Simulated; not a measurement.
Isolated molecules relaxed with PBE0-D4/def2-TZVP; ΔE leaves out vibrations. CCSD(T)/CBS is the MP2 limit (def2-TZVPP, def2-QZVPP) plus CCSD(T) − MP2 in def2-TZVPP, frozen cores. This one scheme is used for every species. DFT in def2-TZVPP. B3LYP here is the variant with VWN-RPA as its local correlation; programs differ in this. Each species was taken in one conformer, which may not be the lowest.

`F[SiH2]C[SiH](F)F` + `F[SiH3]` → `F[SiH2][SiH](F)F` + `C[SiH2]F`  (formal exchange of groups at the Si–C bond)

(1) Is it downhill or uphill in electronic energy at CCSD(T)/CBS, and by how much? (Best estimate.)

(2) What do these levels give: PBE-D4, revPBE, r2SCAN, B3LYP, BHLYP, CAM-B3LYP, HF/def2-SVP, MP2/def2-SVP, CCSD/def2-SVP, MP2/def2-TZVPP, CCSD/def2-TZVPP, CCSD/CBS(def2)? (Best estimate.)

(3) What do rigid-rotor, harmonic-oscillator terms from PBE0-D4/def2-TZVP frequencies (298.15 K, 1 bar) make of the CCSD(T)/CBS value? (Estimate.)

Largest T1 diagnostic among the species: 0.012.

## Answers

(1) The calculation gave: Uphill: ΔE = +43.0 kJ/mol.

(2) The program gave: PBE-D4 25.8, revPBE 20.2, r2SCAN 37.2, B3LYP 31.6, BHLYP 39.4, CAM-B3LYP 37.2, HF/def2-SVP 46.6, MP2/def2-SVP 52.8, CCSD/def2-SVP 46.7, MP2/def2-TZVPP 51.4, CCSD/def2-TZVPP 44.6, CCSD/CBS(def2) 42.8 kJ/mol.

(3) The calculation gave: ΔZPE = +4.4 kJ/mol, ΔH = +48.0 kJ/mol, ΔS = 11 J/(mol·K), ΔG = +44.6 kJ/mol. Modes under 50 cm⁻¹ make the entropy rough.

At CCSD(T), def2-SVP lies +3.7 kJ/mol from the extrapolated value and def2-TZVPP +1.8 kJ/mol. The D4 term adds +3.8 kJ/mol with B3LYP and +2.2 kJ/mol with PBE0; it sums over pairs of atoms, weighted by their polarisabilities, and B3LYP, whose exchange is more repulsive, gets the larger term. From BLYP to BHLYP (50 % exact exchange), in def2-TZVPP and without D4, ΔE moves by +14.1 kJ/mol.

Wall times of runs on species here (5 to 11 atoms): PBE-D4/def2-TZVPP single point (4 runs), 0.65 to 2.6 s each on 2 to 4 threads; CCSD(T)/def2-SVP single point (4 runs), 0.25 to 6.5 s each on 2 to 4 threads; CCSD(T)/def2-QZVPP single point, 13 s on 2 threads; PBE0-D4/def2-TZVP vibrational analysis (4 runs), 7.5 s to 2.6 min each on 2 to 4 threads. They ran on various AMD EPYC and Intel Xeon processors (where recorded). Some hosts were shared with other jobs. The program was a development build.
